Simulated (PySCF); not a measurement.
Geometries of 2 isomers of C3H3I, from PBE0-D3(BJ)/def2-SVP geometry optimisation, gas phase, def2 core potentials past Kr (PySCF 2.14.0). One conformer each, no zero-point energy, no frequencies.

Question: Which is lower in electronic energy at this level?
A.
```xyz
7
angstrom
C      1.618    0.623    0.383
C      0.547    0.111    0.145
C     -0.722   -0.510   -0.128
I     -2.183    0.877   -0.952
H      2.567    1.080    0.594
H     -1.191   -0.907    0.782
H     -0.639   -1.309   -0.876
```
B.
```xyz
7
angstrom
C     -1.362    0.119    0.261
C     -0.084   -0.092    0.075
C      1.186   -0.305   -0.118
I      2.402    0.999   -1.234
H     -2.109   -0.273   -0.437
H     -1.722    0.694    1.121
H      1.722   -1.171    0.279
```

Answer: B. That is `C=C=CI`, 4.6 kcal/mol below the other.

| SMILES | atoms numbered as above | E (Eh) | relative (kcal/mol) | relative (kJ/mol) | dipole (D) |
| --- | --- | --- | --- | --- | --- |
| C=C=CI | [CH2:1]=[C:2]=[CH:3][I:4] | -413.53998 | 0.0 | 0.0 | 1.36 |
| C#CCI | [CH:1]#[C:2][CH2:3][I:4] | -413.53270 | 4.6 | 19.1 | 1.35 |

As drawn, the lower has cumulated double bonds and a C=C bond outside aromatic rings, which the higher lacks; the higher has a C≡C bond, which the lower lacks.

Run times: of two timed runs behind this (PBE0-D3(BJ)/def2-SVP geometry optimisation; inputs of 7 atoms), the shorter took 15 s of wall time and the longer 18 s, on one thread of Arm Neoverse V2 or Intel Xeon Gold 6455B. The hosts were shared with other jobs.
